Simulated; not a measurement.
Reactions of CH$_{6}$BBrSi, SMILES `C[SiH2]BBr`.

Gas-phase electronic energies from the program, PBE0-D4/def2-TZVP geometries. CCSD(T)/CBS is the MP2 limit (def2-TZVPP, def2-QZVPP) plus CCSD(T) − MP2 in def2-TZVPP, frozen cores. This one scheme is used for every species. Functionals use def2-TZVPP. B3LYP here is the variant with VWN-RPA as its local correlation; programs differ in this. def2 core potentials past Kr. For Br, Ga, Ge, Sn outer-core shells are correlated without core-valence functions, which leaves a few kJ/mol of doubt a bond. Scalar relativity is left out up to krypton. One conformer a species, not always the lowest.

```json
{"reaction": "`C[SiH2]BBr` + `[CH3][AlH][OH]` → `[CH3][AlH][O][SiH2]C` + `BBr`", "CCSD(T)/CBS(def2) (eV)": "-1.33"}
{"reaction": "`C[SiH2]BBr` + NH₃ → `NBBr` + `C[SiH3]`", "CCSD(T)/CBS(def2) (eV)": "-1.57"}
{"reaction": "`C[SiH2]BBr` + `C=C[SiH3]` → `B[SiH2]C` + `C=C([SiH3])Br`", "CCSD(T)/CBS(def2) (eV)": "?"}
{"reaction": "`C[SiH2]BBr` + `FB(F)S` → `C[SiH2]B(F)S` + `FBBr`", "CCSD(T)/CBS(def2) (eV)": "0.02"}
{"reaction": "`C[SiH2]BBr` + `C=C[CH2][GeH3]` → `C=CBBr` + `C[SiH2][CH2][GeH3]`", "CCSD(T)/CBS(def2) (eV)": "-0.87"}
{"reaction": "`C[SiH2]BBr` + `[CH3][Ga]([Cl])[Cl]` → `CB[SiH2]C` + `[Cl][Ga]([Cl])[Br]`", "CCSD(T)/CBS(def2) (eV)": "?"}
{"reaction": "`C[SiH2]BBr` + `B[CH2][SnH2][Cl]` → `Cl[SiH2]BBr` + `B[CH2][SnH2][CH3]`", "CCSD(T)/CBS(def2) (eV)": "0.13"}
{"reaction": "`C[SiH2]BBr` + `C=CC(F)S` → `C[SiH2]C(F)S` + `C=CBBr`", "CCSD(T)/CBS(def2) (eV)": "-0.55"}
{"reaction": "`C[SiH2]BBr` + `[OH][Al]([F])[ZnH]` → `C[SiH2][BH][ZnH]` + `[OH][Al]([F])[Br]`", "CCSD(T)/CBS(def2) (eV)": "-0.07"}
{"reaction": "`C[SiH2]BBr` + `C[O][GeH2][SH]` → `COBBr` + `C[SiH2][GeH2][SH]`", "CCSD(T)/CBS(def2) (eV)": "?"}
```

Fill in the missing values. (Estimate.)

The program gave: `C[SiH2]BBr` + `C=C[SiH3]` → `B[SiH2]C` + `C=C([SiH3])Br`: +1.50 eV; `C[SiH2]BBr` + `[CH3][Ga]([Cl])[Cl]` → `CB[SiH2]C` + `[Cl][Ga]([Cl])[Br]`: -0.17 eV; `C[SiH2]BBr` + `C[O][GeH2][SH]` → `COBBr` + `C[SiH2][GeH2][SH]`: -1.50 eV.

Largest T1 diagnostic: 0.015, for `[OH][Al]([F])[ZnH]`.

Wall-clock times of runs on species here (4 to 14 atoms): PBE0-D4/def2-TZVPP single point (30 runs), 0.46 to 8 s each on 2 to 4 threads, plus one NVIDIA H100 GPU for one of the runs; MP2/def2-QZVPP single point (22 runs), 3.1 to 37 s each on 2 to 4 threads, plus one NVIDIA H100 GPU for 2 of the runs; PBE0-D4/def2-TZVP relaxation (30 runs), 2.4 s to 2.1 min each on 2 to 4 threads, plus one NVIDIA H100 GPU for 2 of the runs; PBE0-D4/def2-TZVP vibrational analysis (19 runs), 7.5 s to 3.7 min each on 2 to 4 threads. They ran on various AMD EPYC, Arm Neoverse and Intel Xeon processors (where recorded). Some hosts and some GPUs were shared, and the program was a development build.
